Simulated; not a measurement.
Two isomers of C2H8OSi2: A = `C=CO[SiH2][SiH3]`, B = `C=C[SiH2]O[SiH3]`.

Program: an electronic-structure code. Geometries: PBE0-D4/def2-TZVP. ΔE: electronic, gas phase. CCSD(T)/CBS is the MP2 limit (def2-TZVPP, def2-QZVPP) plus CCSD(T) − MP2 in def2-TZVPP, frozen cores. Functionals use def2-TZVPP. B3LYP here is the variant with VWN-RPA as its local correlation; programs differ in this. Each species was taken in one conformer, which may not be the lowest.

Q: Which is lower in electronic energy at CCSD(T)/CBS, and by how much? (Best estimate.)

A: The calculation gave: B, by 43.7 kcal/mol.

Q: Give E(B) − E(A) in kcal/mol with CCSD(T)/def2-SVP, CCSD(T)/def2-TZVPP, CCSD/def2-TZVPP, r2SCAN-D4, MP2/def2-TZVPP, HF/def2-TZVPP, B3LYP-D4. (Best estimate.)

A: the program gave: CCSD(T)/def2-SVP -37.6, CCSD(T)/def2-TZVPP -42.8, CCSD/def2-TZVPP -43.7, r2SCAN-D4 -39.6, MP2/def2-TZVPP -45.6, HF/def2-TZVPP -47.3, B3LYP-D4 -40.9. None reverses the order clearly.

Q: Does the order hold for the free energy at 298.15 K (harmonic terms from PBE0-D4)? (An estimate is asked.)

A: The calculation gave: Yes: G(B) − G(A) = -43.2 kcal/mol, for one conformer each. Modes under 60 cm⁻¹, often nearly free rotors, make the harmonic entropy too high.

Largest T1 diagnostic: 0.013.

From r2SCAN to r2SCAN0 (25 % exact exchange), in def2-TZVPP and without D4, E(B) − E(A) moves by −1.6 kcal/mol. The D4 term adds −0.7 kcal/mol with B3LYP and −0.4 kcal/mol with PBE0; it sums over pairs of atoms, weighted by their polarisabilities, and B3LYP, whose exchange is more repulsive, gets the larger term.

Wall times of runs on species here (13 atoms): PBE0-D4/def2-TZVPP single point (2 runs), 3.9 to 4 s each; r2SCAN-D4/def2-TZVPP single point (2 runs), 6 to 6.5 s each; CCSD(T)/def2-SVP single point (2 runs), 7 s each; MP2/def2-QZVPP single point (2 runs), 32 to 33 s each; PBE0-D4/def2-TZVP vibrational analysis (2 runs), 3.6 to 3.8 min each; CCSD(T)/def2-TZVPP single point (2 runs), 4 to 4.2 min each. They ran on 4 threads of Arm Neoverse V1 (where recorded). Some hosts were shared, and the program was a development build.
